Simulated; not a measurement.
Reactions of C$_{2}$H$_{8}$HfO$_{3}$Se (`C[O][Hf]([OH])([SeH])[O]C`).

Isolated molecules relaxed with PBE0-D4/def2-TZVP; ΔE leaves out vibrations. CCSD(T)/CBS is the MP2 limit (def2-TZVPP, def2-QZVPP) plus CCSD(T) − MP2 in def2-TZVPP, frozen cores. This one scheme is used for every species. Triplets are unrestricted, without spin–orbit coupling. Elements past krypton have def2 core potentials. For Hf, Sb, Se, Sn outer-core shells are correlated without core-valence functions, which leaves a few kJ/mol of doubt a bond. Scalar relativity is left out up to krypton. One conformer a species, not always the lowest.

**Question.** Order these by ΔE at CCSD(T)/CBS, lowest first. (Best estimate.)
A. `C[O][Hf]([OH])([SeH])[O]C` + `C=N[SiH2]Cl` → `C/C=N\[SiH2]Cl` + `C[O][Hf]([OH])([OH])[SeH]`
B. `C[O][Hf]([OH])([SeH])[O]C` + `[OH][Sn][SH]` → `C[S][Sn][OH]` + `C[O][Hf]([OH])([OH])[SeH]`
C. `C[O][Hf]([OH])([SeH])[O]C` + H₂O → `C[O][Hf]([OH])([OH])[SeH]` + CH₃OH
D. `C[O][Hf]([OH])([SeH])[O]C` → `[CH2]` (triplet) + `C[O][Hf]([OH])([OH])[SeH]`
E. `C[O][Hf]([OH])([SeH])[O]C` + `[NH2][SbH][OH]` → `C[O][SbH][NH2]` + `C[O][Hf]([OH])([OH])[SeH]`
F. `C[O][Hf]([OH])([SeH])[O]C` + H–F → `C[O][Hf]([F])([SeH])[O]C` + H₂O

**Answer.** A (-0.69 eV), F (-0.51 eV), B (-0.34 eV), E (+0.04 eV), C (+0.13 eV), D (+4.02 eV).

Largest T1 diagnostic: 0.017, for `[OH][Sn][SH]`.

Wall-clock times of runs on species here: PBE0-D4/def2-TZVP vibrational analysis (11 runs), 0.8 s to 2.9 min each. They ran on 2 to 4 threads of various AMD EPYC, Arm Neoverse and Intel Xeon processors (where recorded), plus one NVIDIA H100 GPU for 3 of the runs. Some shared hosts and GPUs; development build.
